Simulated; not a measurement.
Relaxation path of [H9Si4]+ (intended: bonds 9 H–Si, 3 Si–Si) (torsions set: Si1-Si2-Si3-Si4 = 60 deg, Si2-Si3-Si4-H11 = 90 deg). Method: PBE/def2-TZVP, restricted as run.

```xyz
13

Si     2.5002     1.5601    -0.2045
Si     1.2400    -0.4468    -0.2008
Si    -0.7791    -1.3743     0.6340
Si    -2.6733    -0.2010    -0.1363
H      3.8527     1.3565    -0.7347
H      2.5415     2.0440     1.1777
H      1.7284     2.4695    -1.0597
H      1.9280    -1.3911    -1.0980
H     -0.6675    -2.8015     0.2790
H     -0.5343    -1.3170     2.0874
H     -3.1498    -0.7739    -1.3868
H     -3.6777    -0.3310     0.9242
H     -2.3091     1.2066    -0.2812
```
Charge +1, spin multiplicity 1.

Energy above the end point at the optimiser's evaluations (trial steps that it rejected included):

```
evaluation | kcal/mol
        1 | ############################## 18.81
        4 | ####################### 14.11
        8 | #################### 12.58
       11 | ################### 12.12
       14 | ################## 11.33
       17 | ################# 10.68
       21 | ############ 7.55
       24 | ## 1.29
       27 |  0.29
       30 |  0.04
       34 |  0.00
       37 |  0.00
```

Distances along the way (Å):

```csv
evaluation,Si2–Si4,Si3–H12
1,3.92,3.09
8,3.50,3.10
15,2.69,2.87
22,2.37,1.93
29,2.34,1.69
37,2.34,1.69
```

Outcome: it rearranges (formed Si2–Si4, Si3–H12); minimum (Cs). Another start of this set ends 0.19 kcal/mol lower at this level (bonds 10 H–Si, 3 Si–Si; C1).
